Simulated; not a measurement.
The numbers below are computed, except where a source is named.
Coulomb parameter of the 4f shell of the ytterbium ion Yb3+ in the model configuration [Xe] 4f11.5 6s1.5, as a second difference U = [E(n + 0.5) + E(n - 0.5) - 2 E(n)] / (0.5)^2 with all orbitals relaxed. "Bare": the charge of the atom changes with n. "Screened": the 6s shell takes up the change at fixed total charge, which measures U(4f,4f) + U(6s,6s) - 2 U(4f,6s). Level of theory: scalar-relativistic Kohn-Sham, PBE, spin-unpolarised, spherical densities, point nucleus (a radial shooting solver on a logarithmic mesh with Libxc functionals). Estimate both.

Answer. U(bare) = 22.060 eV, U(screened by 6s) = 9.684 eV, against the Slater integral F0(4f,4f) = 36.785 eV with frozen orbitals.

Cost: 5 timed runs behind this took 0.11 to 0.12 s of wall time each (median 0.12 s), on one thread (processor not recorded).
